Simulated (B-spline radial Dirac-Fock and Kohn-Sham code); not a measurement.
Calculated with an atomic code on a B-spline grid, using Dirac-Fock energy differences between relaxed states, corrected for Breit and QED terms. Free neutral atoms.

Q: Order these X-ray lines by photon energy, lowest first.
A. Fm Lβ15
B. Am Lβ7
C. No Lβ15
D. Po Lβ5
E. Ir Lβ7
F. Ra Lα1

A: E (11115.6 eV), F (12336.8 eV), D (13779.7 eV), B (18136.9 eV), A (19795.0 eV), C (20701.7 eV).
